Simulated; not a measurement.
All-electron atom: the iridium ion Ir2+ in [Kr] 4d10 4f14 5s1 5p6 5d7 6s1 (not the ground configuration). Method: scalar-relativistic Kohn-Sham, LDA (Slater exchange, Perdew-Wang correlation), spin-polarised, spherical densities, finite nucleus; open shells are filled with parallel spins first (spin-orbit coupling, left out, can overturn this in heavy ions); Fermi nuclear charge, rms radius 5.4032 fm; computed with a radial shooting solver on a logarithmic mesh with Libxc functionals.

Normalised radial functions P(r) = r R(r), r in bohr:

| r | 4f up | 4f down |
|---|---|---|
| 0.001185 | 0.0000 | 0.0000 |
| 0.001593 | 0.0000 | 0.0000 |
| 0.002142 | 0.0000 | 0.0000 |
| 0.002903 | 0.0000 | 0.0000 |
| 0.003903 | 0.0000 | 0.0000 |
| 0.005247 | 0.0000 | 0.0000 |
| 0.007111 | 0.0000 | 0.0000 |
| 0.009561 | 0.0001 | 0.0001 |
| 0.01285 | 0.0003 | 0.0003 |
| 0.01742 | 0.0009 | 0.0009 |
| 0.02342 | 0.0024 | 0.0024 |
| 0.03149 | 0.0068 | 0.0068 |
| 0.04268 | 0.0185 | 0.0185 |
| 0.05738 | 0.0465 | 0.0467 |
| 0.07714 | 0.1092 | 0.1096 |
| 0.1046 | 0.2395 | 0.2404 |
| 0.1406 | 0.4612 | 0.4630 |
| 0.189 | 0.7795 | 0.7824 |
| 0.2561 | 1.1368 | 1.1408 |
| 0.3444 | 1.3695 | 1.3739 |
| 0.463 | 1.3579 | 1.3614 |
| 0.6275 | 1.0929 | 1.0933 |
| 0.8436 | 0.7143 | 0.7098 |
| 1.134 | 0.3675 | 0.3613 |
| 1.537 | 0.1384 | 0.1344 |
| 2.067 | 0.0378 | 0.0362 |
| 2.779 | 0.0066 | 0.0063 |
| 3.766 | 0.0006 | 0.0006 |
| 5.063 | 0.0000 | 0.0000 |
| 6.807 | 0.0000 | 0.0000 |

4f up: eigenvalue -88.271 eV, 0 radial nodes, <r> = 0.534 bohr, 90 % of the charge inside 0.866 bohr. 4f down: eigenvalue -87.422 eV, 0 radial nodes, <r> = 0.531 bohr, 90 % of the charge inside 0.860 bohr.

Timing: the calculation behind this needed 0.28 s (wall time) on one thread of Arm Neoverse V2. The host was shared with other jobs, which can slow a run.
